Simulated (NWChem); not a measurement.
```
                 SMILES           formula       geometry optimised at
-  --------------------  ----------------  --------------------------
A  [Ga]([SH])([Cl])[SH]          GaH2S2Cl               PBE0/def2-SVP
B                C1CNC1             C3H7N               PBE0/def2-SVP
C          C[O][Ge][SH]  CH4GeOS, singlet         PBE-D3(BJ)/def2-SVP
D                 C#CCS             C3H4S  B3LYP/6-31G* (spherical d)
```

### Question
Rank by dipole moment, lowest first, as NWChem gives it at TPSS/cc-pVDZ. Flexible species stand in one conformer each, which need not be the lowest.

### Answer
B (0.99 D), D (1.53 D), C (2.11 D), A (2.71 D)
